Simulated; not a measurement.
Reactions of B₂GeH₆, SMILES `B[BH][GeH3]`.

Computed with an electronic-structure code on PBE0-D4/def2-TZVP structures; ΔE is electronic, products minus reactants. CCSD(T)/CBS adds triple-zeta CCSD(T) − MP2 to the extrapolated MP2 energy (def2 sets, frozen cores). This one scheme is used for every species. def2 core potentials past Kr. For Ge, Sn outer-core shells are correlated without core-valence functions, which leaves a few kJ/mol of doubt a bond. Scalar relativity is left out up to krypton. Each species was taken in one conformer, which may not be the lowest.

Q: Order these by ΔE at CCSD(T)/CBS, lowest first. (Estimate.)
A. `B[BH][GeH3]` + `C[S][Zn][NH2]` → `CS[BH][GeH3]` + `[BH2][Zn][NH2]`
B. `B[BH][GeH3]` + `C[O][Sn]([NH2])([F])[F]` → `C[O][Sn]([F])([F])[GeH3]` + `BBN`
C. `B[BH][GeH3]` + NH₃ → `[NH2][GeH3]` + `BB`
D. `B[BH][GeH3]` + `[SH][GeH3]` → `[GeH3][S][GeH3]` + `BB`

A: B (-1.83 eV), D (-0.44 eV), A (-0.06 eV), C (+0.15 eV).

Largest T1 diagnostic: 0.016, for `[BH2][Zn][NH2]`.

Wall-clock times of runs on species here: PBE0-D4/def2-TZVP vibrational analysis (11 runs), 7.5 s to 2.6 min each. They ran on 2 to 4 threads of various AMD EPYC and Arm Neoverse processors (where recorded), plus one NVIDIA H100 GPU for 2 of the runs. Some shared hosts and GPUs; development build.
